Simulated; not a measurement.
Values are calculated unless marked as measured or tabulated.
Ac0.5+, configuration [Rn] 7s2 6d(up 0.5, down 0) (fractional occupations, a model configuration). Level of theory: scalar-relativistic Kohn-Sham, BLYP, spin-polarised, spherical densities, point nucleus (a radial shooting solver on a logarithmic mesh with Libxc functionals).

Normalised radial functions P(r) = r R(r), r in bohr:

r,6p up
0.001256,0.0026
0.002029,0.0055
0.003279,0.0118
0.005299,0.0247
0.008496,0.0487
0.01373,0.0888
0.02219,0.1360
0.03586,0.1439
0.05795,0.0291
0.09365,-0.1753
0.1513,-0.1192
0.2446,0.2573
0.3953,0.0532
0.6388,-0.4455
1.032,0.1692
1.655,0.8365
2.675,0.5157
4.322,0.0973
6.985,0.0042
11.29,0.0000

6p up: eigenvalue -23.197 eV, 4 radial nodes at r = 0.0622, 0.177, 0.411, 0.951 bohr, <r> = 1.97 bohr, 90 % of the charge inside 2.85 bohr.

Run time: the run behind this took 0.58 s on one thread (processor not recorded).
